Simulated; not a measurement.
The input (input.yaml):

```yaml
crystal:
  periodic: [false, false, false]
  atoms:
    - { symbol: B, position_ang: [0.0, 0.0, 0.0] }
    - { symbol: O, position_ang: [0.0, 0.0, 1.76] }
    - { symbol: H, position_ang: [-0.9095, -0.2814, 2.0971] }
    - { symbol: H, position_ang: [1.0305, 0.0, -0.595] }
    - { symbol: H, position_ang: [-1.0305, 0.0, -0.595] }
    - { symbol: O, position_ang: [0.0766, 1.621, 0.5392] }
    - { symbol: Al, position_ang: [0.7098, 2.1426, 2.1189] }
    - { symbol: H, position_ang: [1.2046, 1.0815, 3.1499] }
    - { symbol: H, position_ang: [0.7698, 3.6608, 2.4724] }
    - { symbol: H, position_ang: [0.0506, 1.0697, 1.5173] }
basis:
  gaussian: { orbitals: "6-31G*" }
hamiltonian:
  xc: pbe
  dispersion: d4
relax:
  f_tol: 0.15
  max_steps: 25
  restrain:
    - { distance: [0, 5], at: 1.41, k: 30.0 }
    - { distance: [9, 1], at: 1.01, k: 30.0 }
    - { distance: [0, 1], at: 2.61, k: 30.0 }
    - { distance: [9, 5], at: 2.21, k: 30.0 }
```

Run as:

```bash
$ dft run input.yaml --threads 1 --pin off --max-ram 2048MiB --backend cpu --events-out ev --progress --plain --runs-dir out
```

Hardware: 1 thread of Arm Neoverse V2 (shared host).

**Question.** Roughly how long does this run take, and how much memory?

**Answer.** 43 s, with a peak of 0.14 GiB, for 18 ionic steps.
